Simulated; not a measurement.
Reactions of ClFH2NY, SMILES `[NH2][Y]([F])[Cl]`.

Calculated with an electronic-structure code (gas phase, PBE0-D4/def2-TZVP geometries, no zero-point term in ΔE). CBS: MP2 limit from def2 TZ/QZ plus the TZ coupled-cluster correction, frozen cores. def2 core potentials past Kr. For Ge, Sb, Se, Ti, Y outer-core shells are correlated without core-valence functions, which leaves a few kJ/mol of doubt a bond. Scalar relativity is left out up to krypton. One conformer a species, not always the lowest.

(1) Order these by ΔE at CCSD(T)/CBS, lowest first. (Best estimate.)
A. `[NH2][Y]([F])[Cl]` + `F[SiH]([SiH3])[SiH2]Cl` → `[F][Y]([Cl])[Cl]` + `N[SiH2][SiH](F)[SiH3]`
B. `[NH2][Y]([F])[Cl]` + `C[SiH]([SiH3])[SiH3]` → `[CH3][Y]([F])[Cl]` + `N[SiH]([SiH3])[SiH3]`
C. `[NH2][Y]([F])[Cl]` + `[NH2][SbH][SH]` → `[NH2][Y]([NH2])[Cl]` + `[F][SbH][SH]`
D. `[NH2][Y]([F])[Cl]` + `[F][Ti]([F])([F])[SeH]` → `[NH2][Y]([F])[F]` + `[F][Ti]([F])([Cl])[SeH]`
E. `[NH2][Y]([F])[Cl]` + `[CH3][GeH]([OH])[Cl]` → `[NH2][Y]([Cl])[Cl]` + `[CH3][GeH]([OH])[F]`
F. `[NH2][Y]([F])[Cl]` + `COC(OC)OC` → `C[O][Y]([NH2])[Cl]` + `COC(F)OC`
G. `[NH2][Y]([F])[Cl]` + `C[SiH2]C(N)F` → `[NH2][Y]([NH2])[F]` + `C[SiH2]C(F)Cl`

Largest T1 diagnostic: 0.024, for `[F][Ti]([F])([Cl])[SeH]`.

Answers

(1) A (-70.5 kJ/mol), E (+2.6 kJ/mol), D (+17.4 kJ/mol), F (+61.4 kJ/mol), C (+77.8 kJ/mol), B (+89.3 kJ/mol), G (+156.3 kJ/mol).

Wall times of runs on species here (4 to 17 atoms): PBE0-D4/def2-TZVP relaxation (22 runs), 7 s to 6.6 min each on 2 to 4 threads, plus one NVIDIA H100 GPU for 2 of the runs; PBE0-D4/def2-TZVP vibrational analysis (16 runs), 16 s to 9.1 min each on 2 to 4 threads. They ran on various AMD EPYC and Arm Neoverse processors (where recorded). Some hosts and some GPUs were shared, so the times are rough. The program was a development build.
